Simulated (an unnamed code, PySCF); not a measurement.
Reaction 2 R1 + 3 R2 → 4 P1 + P2, each structure at its B3LYP-D3(BJ)/def2-TZVP stationary point, reached from a drawn start (curvature not checked).
P1: H2 (SMILES [H][H]), charge 0, multiplicity 1.
R1: H2O (SMILES O), charge 0, multiplicity 1.
R2: SiH4 (SMILES [SiH4]), charge 0, multiplicity 1.
P2: H8O2Si3 (SMILES [SiH3]O[SiH2]O[SiH3]), charge 0, multiplicity 1.

P less R. No zero-point or thermal terms. One arrangement of each flexible species, with no search for the lowest.

Frozen-core correlation throughout.

Run with the unnamed code (Gaussian basis) for Hartree–Fock, density functionals and correlated methods; PySCF for the D3/D4 terms. Each number belongs to the level named beside it.

**Question.** One of these levels gives -75.21 kcal/mol for the reaction energy. Which?
A) HF/cc-pV(Q+d)Z
B) PBE0-D4/def2-TZVPP
C) CCSD/cc-pV(D+d)Z

**Answer.** A, HF/cc-pV(Q+d)Z. The others give -69.17 (PBE0-D4/def2-TZVPP), -56.64 (CCSD/cc-pV(D+d)Z)

The unnamed code is a quantum-chemistry and plane-wave program.
